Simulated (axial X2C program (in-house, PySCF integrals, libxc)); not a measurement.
# Curves of SPaS⁻ from open-shell CI on f(δφ)1 s1 f(π)0

Calculated with an in-house all-electron X2C program for linear molecules (integrals from PySCF): two-component X2C with atomic mean-field Coulomb and Gaunt terms, basis S dyall-v3z, Pa dyall-v3z (cores contracted in-house). Orbitals come from Hartree–Fock averaged over the configuration Pa f(δφ)1 s1 f(π)0; CI then distributes these electrons over the f(δφ), s, f(π) shells of Pa.

Scan along the symmetric stretch (R is each bond); masses S 31.972 u, Pa 231.036 u, S 31.972 u. Energies in cm⁻¹ from the lowest point; levels are followed by energy order within each Ω. Lowest level at 2.515 Å: 100% f(δφ)1 s1.

```tsv
R (Å)	(1)Ω=2	(1)Ω=3	(1)Ω=1	(2)Ω=2	(1)Ω=4	(2)Ω=3	(3)Ω=3
2.339	6173	6668	8225	8398	10808	11558	12405
2.427	1452	1981	3963	4122	6118	6942	8161
2.515	0	557	2821	2959	4698	5576	7057
2.616	1363	1950	4402	4516	6097	7029	8694
2.716	5024	5636	8189	8270	9791	10770	12529
2.829	11042	11680	14230	14303	15844	16872	18668
2.968	20125	20791	23299	23323	24965	26048	27828
```

(1) Fit the curves (1)Ω=2, (1)Ω=3, (1)Ω=1, (2)Ω=2, (1)Ω=4, (2)Ω=3, (3)Ω=3 near their minima.

The 7 lowest curves are shown; the next is (3)Ω=2, from 7390 cm⁻¹.

Dynamic correlation is missing, so gaps between terms are too wide and other configurations may lie lower; the lowest level listed is that of this model, not necessarily the ground state. At most 6 roots were kept for each Ω > 0 (twice that for Ω = 0) within 3.5 eV of the lowest, so higher up levels can be missing between those listed; levels with Ω > 0 are doubly degenerate and listed once, Ω = 0 levels singly. States that fill the shells left empty in the average are placed too high. For an anion, levels above electron detachment are held by the basis set. The molecule was held linear; bending was not examined.

Results:

(1) From the open-shell CI curves, Te from the lowest:

```
 level  Te (cm⁻¹)  Re (Å)  ωe (cm⁻¹)
(1)Ω=2          0   2.518      408.7
(1)Ω=3        558   2.517      409.1
(1)Ω=1       2813   2.509      406.6
(2)Ω=2       2956   2.510      404.9
(1)Ω=4       4699   2.517      409.4
(2)Ω=3       5578   2.515      410.0
(3)Ω=3       7050   2.508      407.0
```

Without dynamic correlation distances can be off by several hundredths of an Å (long for ionic bonds, short for multiple bonds) and the wavenumbers are rough.

Cost: 9 timed runs behind this (inputs of 3 atoms) needed 6.1 s to 3.5 min of wall time each (median 12 s), on one thread of Arm Neoverse N1. The hosts were shared with other jobs, which can slow a run.
